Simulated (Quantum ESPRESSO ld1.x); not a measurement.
Species: Am+. Configuration: [Rn] 5f6 7s2 (not the ground configuration).

Method: Dirac Kohn-Sham, PBEsol, spin-unpolarised, spherical densities, point nucleus; open shells fill j = l - 1/2 first; computed with ld1.x of Quantum ESPRESSO 7.5.

Energy parts (hartree):
part                     energy
total                 -30513.44
kinetic                38166.40
electron-nucleus      -79470.62
Hartree                11291.50
exchange-correlation    -500.72

Orbitals (lengths in bohr, moments of r in powers of bohr; <r^-3> diverges for s and p1/2):
\begin{tabular}{lrrrrr}
orbital & occ. & eigenvalue (hartree) & <r> & <r^-3> & small-component weight \\ \hline
1s1/2 & 2 & -4604.99 & 0.01299 & - & 1.38e-01 \\
2s1/2 & 2 & -870.892 & 0.05372 & - & 3.27e-02 \\
2p1/2 & 2 & -840.383 & 0.04333 & - & 3.28e-02 \\
2p3/2 & 4 & -675.133 & 0.05398 & 39720 & 2.73e-02 \\
3s1/2 & 2 & -222.359 & 0.1401 & - & 1.13e-02 \\
3p1/2 & 2 & -208.544 & 0.1314 & - & 1.12e-02 \\
3p3/2 & 4 & -170.144 & 0.1505 & 9989 & 9.60e-03 \\
3d3/2 & 4 & -148.646 & 0.1295 & 1784 & 9.49e-03 \\
3d5/2 & 6 & -141.004 & 0.1351 & 1347 & 9.10e-03 \\
4s1/2 & 2 & -57.9770 & 0.3037 & - & 4.14e-03 \\
4p1/2 & 2 & -51.7061 & 0.3015 & - & 4.03e-03 \\
4p3/2 & 4 & -41.5282 & 0.3389 & 2683 & 3.41e-03 \\
4d3/2 & 4 & -31.6608 & 0.3342 & 452.9 & 3.20e-03 \\
4d5/2 & 6 & -29.8109 & 0.3452 & 332.2 & 3.05e-03 \\
4f5/2 & 6 & -16.8191 & 0.3314 & 83.70 & 2.71e-03 \\
4f7/2 & 8 & -16.3236 & 0.3367 & 78.00 & 2.65e-03 \\
5s1/2 & 2 & -13.3421 & 0.6263 & - & 1.38e-03 \\
5p1/2 & 2 & -10.8499 & 0.6492 & - & 1.28e-03 \\
5p3/2 & 4 & -8.34077 & 0.7289 & 658.3 & 1.05e-03 \\
5d3/2 & 4 & -4.71106 & 0.8082 & 93.26 & 8.52e-04 \\
5d5/2 & 6 & -4.33734 & 0.8360 & 67.31 & 8.03e-04 \\
5f5/2 & 6 & -0.50983 & 1.259 & 8.161 & 3.89e-04 \\
5f7/2 & 0 & -0.46417 & 1.299 & 7.365 & 3.70e-04 \\
6s1/2 & 2 & -2.25147 & 1.376 & - & 3.37e-04 \\
6p1/2 & 2 & -1.51831 & 1.532 & - & 2.70e-04 \\
6p3/2 & 4 & -1.10755 & 1.777 & 102.2 & 2.01e-04 \\
7s1/2 & 2 & -0.38188 & 3.519 & - & 5.04e-05 \\
\end{tabular}

The highest occupied level is 7s1/2 at -10.391 eV. The configuration is held as typed, so some empty levels lie below it. Summed over all electrons, <r^2> = 79.55 bohr^2, which gives a Langevin (diamagnetic) susceptibility term of -63 x 10^-6 cm^3/mol. The density falls to 0.001 e/bohr^3 at r = 4.84 bohr.

Cost: the run behind this needed 1 s on one thread (processor not recorded).
